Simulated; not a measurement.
All-electron atom: Re3+ in [Kr] 4d10 4f14 5s1 5p6 5d4 6p1 (not the ground configuration). All-electron calculation, scalar-relativistic Kohn-Sham, SCAN, spin-polarised, spherical densities, finite nucleus; open shells are filled with parallel spins first (spin-orbit coupling, left out, can overturn this in heavy ions); meta-GGA in the generalised Kohn-Sham scheme; Fermi nuclear charge, rms radius 5.3698 fm. Program: a radial shooting solver on a logarithmic mesh with Libxc functionals.

Normalised radial functions P(r) = r R(r), r in bohr:

| r | 5s up | 4f down | 5d up |
|---|---|---|---|
| 0.001928 | 0.1088 | 0.0000 | 0.0000 |
| 0.002613 | 0.1320 | 0.0000 | 0.0001 |
| 0.003542 | 0.1561 | 0.0000 | 0.0002 |
| 0.004761 | 0.1778 | 0.0000 | 0.0004 |
| 0.006453 | 0.1930 | 0.0000 | 0.0009 |
| 0.008746 | 0.1928 | 0.0001 | 0.0021 |
| 0.01185 | 0.1661 | 0.0002 | 0.0047 |
| 0.01594 | 0.1035 | 0.0005 | 0.0100 |
| 0.0216 | -0.0039 | 0.0015 | 0.0210 |
| 0.02927 | -0.1429 | 0.0044 | 0.0421 |
| 0.03967 | -0.2682 | 0.0123 | 0.0796 |
| 0.05333 | -0.2992 | 0.0316 | 0.1362 |
| 0.07228 | -0.1573 | 0.0779 | 0.2099 |
| 0.09796 | 0.1488 | 0.1768 | 0.2714 |
| 0.1328 | 0.4152 | 0.3604 | 0.2610 |
| 0.1785 | 0.3347 | 0.6351 | 0.1219 |
| 0.2419 | -0.1677 | 0.9788 | -0.1453 |
| 0.3278 | -0.6190 | 1.2633 | -0.3853 |
| 0.4443 | -0.3959 | 1.3407 | -0.3739 |
| 0.5974 | 0.4111 | 1.1650 | -0.0426 |
| 0.8096 | 1.0948 | 0.8233 | 0.4544 |
| 1.097 | 1.0882 | 0.4662 | 0.8225 |
| 1.487 | 0.6211 | 0.2012 | 0.8627 |
| 1.999 | 0.2113 | 0.0650 | 0.6416 |
| 2.71 | 0.0381 | 0.0133 | 0.3289 |
| 3.672 | 0.0032 | 0.0015 | 0.1090 |
| 4.977 | 0.0001 | 0.0001 | 0.0197 |
| 6.691 | 0.0000 | 0.0000 | 0.0017 |
| 9.068 | 0.0000 | 0.0000 | 0.0000 |

5s up: eigenvalue -126.64 eV, 4 radial nodes at r = 0.0214, 0.0855, 0.222, 0.520 bohr, <r> = 1.03 bohr, 90 % of the charge inside 1.47 bohr. 4f down: eigenvalue -81.503 eV, 0 radial nodes, <r> = 0.572 bohr, 90 % of the charge inside 0.936 bohr. 5d up: eigenvalue -40.321 eV, 2 radial nodes at r = 0.207, 0.614 bohr, <r> = 1.58 bohr, 90 % of the charge inside 2.37 bohr.

Empty levels of this run are not shown, since the potential may be unsettled where no density lies.

The run behind this needed 0.27 s of wall time on one thread (processor not recorded).
